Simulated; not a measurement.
Isomers of C₆H₁₀MnO₆ (sextet), relaxed with r2SCAN-D4/def2-SVP; total energies from the program at RPA@PBE/def2-TZVP.

```tsv
isomer	description	energy (Eh)
A	trans-Mn(H2O)2(malonaldehydate)2 (C6H10MnO6)	-1836.47661
B	point group not assigned; 5 × Mn–O 2.05 to 2.16 Å; 4 × C–C 1.40 to 1.41 Å; 4 × C–O 1.26 to 1.27 Å; 6 × C–H 1.09 to 1.11 Å; 4 × H–O 0.97 to 1.01 Å	-1836.48469
```

Correlated methods freeze 17 core orbitals; core or outer-core shells of Mn are correlated, in sets that lack core-valence functions.

Problem. Work out the relative energies (1 Eh = 2625.5 kJ/mol) and the Boltzmann populations at 298 K from electronic energies alone (R = 8.314 J/mol/K).

Solution. ΔE: A 21.2, B 0.0 kJ/mol. RT = 2.48 kJ/mol. Factors exp(−ΔE/RT): A 0.000194, B 1; sum 1.000. Populations: A 0.0 %, B 100.0 %. Zero-point energy, vibrational entropy and symmetry numbers are left out and can shift these; an error of 4 kJ/mol changes a ratio by a factor of 5.0. Over the other density-functional and correlated levels in def2 sets, the gap between B and A ranges from 22 to 36 kJ/mol.

Of two timed runs behind this (inputs of 23 atoms), the shorter took 13 s of wall time and the longer 17 s, on one NVIDIA H100 GPU, with 2 threads of AMD EPYC 7R13. The hosts and some GPUs were shared, and the program was a development build.
